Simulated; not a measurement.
Results at the PBE0-D4/def2-TZVP geometry: size of the dipole moment (B3LYP/def2-TZVPP) 2.44 D; ideal-gas entropy at 298 K and 1 bar (rigid rotor, harmonic PBE0-D4/def2-TZVP) 315 J/(mol·K); size of the dipole moment (ωB97M-V/def2-TZVPP) 2.31 D.

Each molecule was computed in one conformer, which needn't be the lowest.

(1) Which molecule gave them?
A. `C=C[SiH2][O]`•
B. `[BH]S`•
C. `[Br][InH]`•
D. `C[O][Ga][F]`•

## Answers

(1) A. The others give `[Br][InH]`•: 2.69, 292, 2.79; `C[O][Ga][F]`•: 1.06, 337, 1.05; `[BH]S`•: 1.35, 247, 1.39.

B3LYP here is the variant with VWN-RPA as its local correlation; programs differ in this.

Wall times of runs on species here: PBE0-D4/def2-TZVP vibrational analysis (4 runs), 16 s to 4.4 min each. They ran on 2 to 4 threads of AMD EPYC 7R13 or Arm Neoverse V1 (where recorded). Some shared hosts; development build.
